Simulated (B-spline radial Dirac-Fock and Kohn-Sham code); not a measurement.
Widths and yields of inner-shell holes in U⁵⁺

System: uranium as U⁵⁺, configuration [Rn] 5f1.

Level of theory: independent-particle radiative and Coulomb Auger rates from relativistic LDA hole-state orbitals, with Dirac-Fock energies; a radial finite-basis atomic code.

Partial widths are in eV. Coster-Kronig decay leaves a hole in the same principal shell; its rates are the weakest part of the model, often 1.5 to 2.5 times too large and more for N holes. Holes without an open Auger channel, or with an unreliable SCF state, are not listed.

```csv
hole,radiative,Auger,Coster-Kronig,total,fluorescence yield,lifetime (fs)
K (1s),90.9,2.06,0,92.9,0.978,0.00708
L1 (2s),2.46,2.25,11.6,16.3,0.151,0.0404
L2 (2p1/2),4.24,3.12,1.18,8.53,0.497,0.0772
L3 (2p3/2),3.58,4.59,0,8.17,0.438,0.0805
M1 (3s),0.116,1.64,17.7,19.4,0.00597,0.0338
M2 (3p1/2),0.126,1.75,12.8,14.7,0.00857,0.0448
M3 (3p3/2),0.140,2.43,8.21,10.8,0.0130,0.0611
M4 (3d3/2),0.178,3.29,0.0279,3.50,0.0509,0.188
M5 (3d5/2),0.165,3.52,0,3.69,0.0447,0.179
N1 (4s),0.00673,0.427,9.79,10.2,0.000658,0.0644
N2 (4p1/2),0.00833,0.466,11.4,11.8,0.000703,0.0556
N3 (4p3/2),0.00594,0.528,7.70,8.24,0.000720,0.0799
N4 (4d3/2),0.00400,0.632,4.83,5.47,0.000732,0.120
N5 (4d5/2),0.00308,0.714,5.24,5.96,0.000517,0.110
N6 (4f5/2),0.000123,0.132,0,0.132,0.000934,4.98
N7 (4f7/2),0.000112,0.0974,0,0.0975,0.00115,6.75
```

Values without a named source are computed, but for edge energies of neutral atoms, which are taken from tables.
